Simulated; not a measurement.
Input (r2SCAN/def2-TZVPD):

Input:
```yaml
crystal:
  periodic: [false, false, false]
  atoms:
    - {symbol: C, position_ang: [2.17727742, -0.03747240, 0.03034283]}
    - {symbol: C, position_ang: [0.68879541, -0.05419405, -0.03698260]}
    - {symbol: C, position_ang: [-0.10326725, -0.77325385, -0.85412694]}
    - {symbol: C, position_ang: [-1.50914205, -0.47542158, -0.57266535]}
    - {symbol: C, position_ang: [-1.58390589, 0.42765775, 0.41844322]}
    - {symbol: C, position_ang: [-0.19154152, 0.78305941, 0.85522426]}
    - {symbol: H, position_ang: [2.61257750, -0.71699347, -0.70295608]}
    - {symbol: H, position_ang: [2.53652724, -0.33471635, 1.02046789]}
    - {symbol: H, position_ang: [2.57533166, 0.96406327, -0.16002826]}
    - {symbol: H, position_ang: [0.23795311, -1.46918504, -1.60857276]}
    - {symbol: H, position_ang: [-2.34528723, -0.92239413, -1.09190886]}
    - {symbol: H, position_ang: [-2.48047392, 0.84644775, 0.84972385]}
    - {symbol: H, position_ang: [-0.02232319, 0.55726387, 1.91491507]}
    - {symbol: H, position_ang: [0.01639814, 1.85326247, 0.73694666]}
basis:
  gaussian:
    orbitals: def2-TZVPD
hamiltonian:
  xc: {name: r2SCAN}
magnetization: {spin_polarized: true, initial_magnetization: 2}
```

Output:

```
Functional definition: r2SCAN
integrals: 0.24 GiB planned
1452 factors; their error is unknown
0.54 GiB of the device are held for the grids
1.78 GiB of device memory are held for the factors and their scratch space
mean field: 2.22 GiB planned
mean field evaluation 1: about -6332.6899 eV, gradient 5.4e1 eV
mean field evaluation 2: about -6309.8042 eV, gradient 8.1e1 eV
mean field evaluation 4: about -6347.0239 eV, gradient 5.4e0 eV
mean field evaluation 8: about -6347.1624 eV, gradient 1.5e-1 eV
mean field evaluation 16: about -6347.1103 eV, gradient 7.1e-3 eV
mean field evaluation 32: about -6347.0746 eV, gradient 8.1e-1 eV
mean field -6347.11026351 eV, -233.2519999580 hartree, gradient 2.9e-5 eV, S^2 2.011903; 2 other end points of the search recorded, 0 dependent functions left out
reference -6347.11028198 eV, -233.2520006368 hartree; 23, 21 occupied and 271, 273 virtual orbitals, 1452 factors
Total energy: -6347.11028198 eV, -233.2520006368 hartree
```

This state (charge 0, triplet) is run at the relaxed geometry of the species with charge 0 and multiplicity 1, and is a spin state other than that species' own.
